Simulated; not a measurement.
Bk2+, configuration [Rn] 5f9.

All-electron calculation, Dirac Kohn-Sham, PBE, spin-unpolarised, spherical densities, finite nucleus; open shells are shared between the two j in proportion to 2j + 1; Fermi nuclear charge, rms radius 5.82 fm (estimated from 0.836 A^(1/3) + 0.57 fm). Program: a radial shooting solver on a logarithmic mesh with Libxc functionals.

Energy parts (eV):
total: -876162.96
kinetic: 1104724.15
electron-nucleus: -2289630.76
Hartree: 323122.81
exchange-correlation: -14379.16

Orbitals (lengths in bohr, moments of r in powers of bohr; <r^-3> diverges for s and p1/2; r(max) is where P^2 peaks):
| orbital | occ. | eigenvalue (eV) | <r^2> | <r^-3> | <r^4> | r(max) |
|---|---|---|---|---|---|---|
| 1s1/2 | 2 | -131712.8 | 0.0002249 | - | 1.474e-07 | 0.007361 |
| 2s1/2 | 2 | -25117.96 | 0.003282 | - | 0.00001943 | 0.04472 |
| 2p1/2 | 2 | -24298.37 | 0.002229 | - | 0.00001089 | 0.03138 |
| 2p3/2 | 4 | -19302.27 | 0.003388 | 42910 | 0.00002260 | 0.04098 |
| 3s1/2 | 2 | -6456.645 | 0.02127 | - | 0.0006894 | 0.1266 |
| 3p1/2 | 2 | -6075.216 | 0.01897 | - | 0.0005773 | 0.1167 |
| 3p3/2 | 4 | -4908.122 | 0.02503 | 10890 | 0.0009810 | 0.1356 |
| 3d3/2 | 4 | -4302.977 | 0.01865 | 1950 | 0.0006120 | 0.1038 |
| 3d5/2 | 6 | -4073.620 | 0.02024 | 1452 | 0.0007097 | 0.1088 |
| 4s1/2 | 2 | -1704.355 | 0.09752 | - | 0.01362 | 0.2809 |
| 4p1/2 | 2 | -1528.097 | 0.09651 | - | 0.01364 | 0.2762 |
| 4p3/2 | 4 | -1215.762 | 0.1228 | 2961 | 0.02190 | 0.3123 |
| 4d3/2 | 4 | -935.4978 | 0.1205 | 503.0 | 0.02226 | 0.2993 |
| 4d5/2 | 6 | -879.1538 | 0.1286 | 363.8 | 0.02528 | 0.3094 |
| 4f5/2 | 6 | -510.0177 | 0.1185 | 92.81 | 0.02461 | 0.2599 |
| 4f7/2 | 8 | -494.6885 | 0.1224 | 86.23 | 0.02614 | 0.2643 |
| 5s1/2 | 2 | -396.6356 | 0.4055 | - | 0.2299 | 0.5756 |
| 5p1/2 | 2 | -325.2035 | 0.4347 | - | 0.2688 | 0.5888 |
| 5p3/2 | 4 | -246.7026 | 0.5537 | 740.1 | 0.4372 | 0.6617 |
| 5d3/2 | 4 | -141.7664 | 0.6812 | 106.4 | 0.6989 | 0.7052 |
| 5d5/2 | 6 | -130.0842 | 0.7313 | 75.60 | 0.8080 | 0.7284 |
| 6s1/2 | 2 | -68.0601 | 1.986 | - | 5.697 | 1.216 |
| 6p1/2 | 2 | -47.1521 | 2.491 | - | 9.281 | 1.321 |
| 6p3/2 | 4 | -34.9726 | 3.442 | 107.1 | 17.93 | 1.532 |
| 5f5/2 | 3.85714 | -18.2727 | 1.800 | 9.434 | 7.328 | 0.8894 |
| 5f7/2 | 5.14286 | -16.8036 | 1.947 | 8.429 | 8.802 | 0.9083 |
| 7s1/2 | 0 | -15.1587 | 12.52 | - | 225.2 | 3.022 |
| 6d3/2 | 0 | -13.5944 | 8.029 | 6.921 | 108.4 | 2.119 |
| 6d5/2 | 0 | -12.8613 | 8.830 | 4.669 | 130.2 | 2.231 |
| 7p1/2 | 0 | -11.0747 | 17.57 | - | 446.9 | 3.571 |
| 7p3/2 | 0 | -9.5323 | 22.44 | 14.84 | 722.1 | 4.076 |

The highest occupied level is 5f7/2 at -16.804 eV. Summed over all electrons, <r^2> = 54.91 bohr^2, which gives a Langevin (diamagnetic) susceptibility term of -43.5 x 10^-6 cm^3/mol. The electron density at the nucleus is 9.453e+06 e/bohr^3.

Run time: the calculation behind this took 0.23 s on one thread (processor not recorded).
